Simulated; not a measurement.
Species: the europium ion Eu4+. Configuration: [Xe] 4f5. Method: scalar-relativistic Kohn-Sham, PBE, spin-unpolarised, spherical densities, finite nucleus; Fermi nuclear charge, rms radius 5.1115 fm; computed with a radial shooting solver on a logarithmic mesh with Libxc functionals.

Local quantities along the radius. ELF = 1/(1 + alpha^2) is the electron localisation function; alpha = (tau - tau_W)/tau_unif compares the Pauli kinetic energy density with that of the uniform gas; 4 pi r^2 rho is in e/bohr. tau is taken from the large components.

r (bohr)    ELF    alpha  4 pi r^2 rho
0.001074  0.999  0.02403         4.346
0.00124   0.999  0.02436         5.496
0.001444  0.999  0.02490         7.017
0.001667  0.999  0.02563         8.809
0.001941  0.999  0.02668         11.15
0.002241  0.999  0.02800         13.86
0.002609  0.999  0.02981         17.32
0.003014  0.999  0.03202         21.26
0.003508  0.999  0.03506         26.15
0.004052  0.999  0.03882         31.53
0.004717  0.998  0.04403         37.96
0.005447  0.997  0.05062         44.70
0.006342  0.996  0.06006         52.32
0.007324  0.995  0.07243         59.72
0.008526  0.992  0.09094         67.31
0.009847  0.987   0.1164         73.79
0.01146   0.976   0.1566         79.28
0.01324   0.956   0.2147         82.66
0.01541   0.912   0.3104         83.93
0.0178    0.831   0.4516         82.93
0.02072   0.687   0.6754         80.09
0.02393   0.520   0.9609         76.78
0.02786   0.381    1.274         74.30
0.03217   0.327    1.435         74.60
0.03745   0.357    1.343         79.00
0.04326   0.459    1.085         87.03
0.05036   0.601   0.8142         97.75
0.05816   0.704   0.6485         106.8
0.0677    0.745   0.5851         111.3
0.07819   0.712   0.6358         108.6
0.09102   0.589   0.8346         99.43
0.1051    0.428    1.155         89.28
0.1224    0.338    1.399         83.31
0.1413    0.390    1.251         85.46
0.1645    0.557   0.8920         93.21
0.19      0.698   0.6573         98.03
0.2212    0.748   0.5811         92.39
0.2555    0.674   0.6959         76.03
0.2974    0.421    1.173         55.14
0.3435    0.227    1.848         42.06
0.3999    0.290    1.565         40.07
0.4618    0.551   0.9021         44.70
0.5376    0.718   0.6265         47.11
0.6209    0.718   0.6272         42.29
0.7228    0.592   0.8298         31.91
0.8347    0.403    1.217         22.23
0.9718    0.298    1.534         15.61
1.122     0.370    1.305         12.46
1.307     0.566   0.8762         10.30
1.509     0.694   0.6637         7.978
1.757     0.708   0.6426         5.170
2.029     0.613   0.7952         2.826
2.362     0.394    1.239         1.193
2.727     0.162    2.276        0.4183
3.175     0.034    5.310        0.1046
3.667     0.005    14.77       0.02066
4.269     0.000    56.75      0.002570
4.93      0.000    271.8     0.0002392

On this mesh the ELF has minima near r = 0.032, 0.12, 0.34, 0.97 bohr, which separate the shells, and maxima near 0.068 (0.74), 0.22 (0.75), 0.54 (0.72), 1.8 (0.71).

Cost: the calculation behind this took 0.18 s (wall time) on one thread (processor not recorded).
